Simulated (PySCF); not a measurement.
Method: PBE-D3(BJ)/def2-TZVP // PBE0-D3(BJ)/def2-TZVP in PySCF 2.14.0. Gas-phase values, no solvent. One relaxed conformer stands for a flexible species; it need not be the lowest. Delta-SCF ions had no search for a lower state. Excitations are Tamm–Dancoff values on a coarser integration grid. The basis has no diffuse functions, so Rydberg states are missing or too high.

Reference species (SMILES): `C[SiH]=C` (neutral, multiplicity 1).

LUMO: -1.50 eV
brightest of the four lowest singlets (TDA): 5.68 eV
vertical ionisation energy (Delta-SCF): 8.38 eV
HOMO–LUMO gap: 3.77 eV

After one change: the LUMO falls by 0.04 eV; the brightest of the four lowest singlets (TDA) falls by 0.33 eV; the vertical ionisation energy (Delta-SCF) decreases by 0.27 eV; the HOMO–LUMO gap drops by 0.12 eV.

**Question.** Which change was made? The new species is one of these.
A) `C=[SiH]C#CC`
B) `C=[SiH]CC#N`
C) `C=[SiH]I`
D) `C=[SiH]C1CC1` (C–Si–C–C torsion 0°)

**Answer.** D, `C=[SiH]C1CC1` (C–Si–C–C torsion 0°)
